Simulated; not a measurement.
Isoelectronic series with 83 electrons, all held in the configuration [Hg] 6p3, which need not be the ground one along the series. Method: Dirac Kohn-Sham, PBE, spin-unpolarised, spherical densities, finite nucleus; open shells are shared between the two j in proportion to 2j + 1; Fermi nuclear charge, rms radius of each element as measured or else 0.836 A^(1/3) + 0.57 fm; computed with a radial shooting solver on a logarithmic mesh with Libxc functionals. Total energies (hartree) and mean radii <r> (bohr):

ion    E (hartree)   6p3/2   6p1/2   6s1/2   5d5/2
Ra5+   -25033.1879   1.936   1.763   1.600   1.000
Cm13+  -31293.8380   1.359   1.241   1.176  0.7788
Rf21+  -38555.9687   1.079  0.9740  0.9392  0.6457
Cn29+  -46999.8125  0.9023  0.8005  0.7803  0.5543

Run times: 4 timed runs behind this took 0.12 to 0.13 s of wall time each, on one thread (processor not recorded).
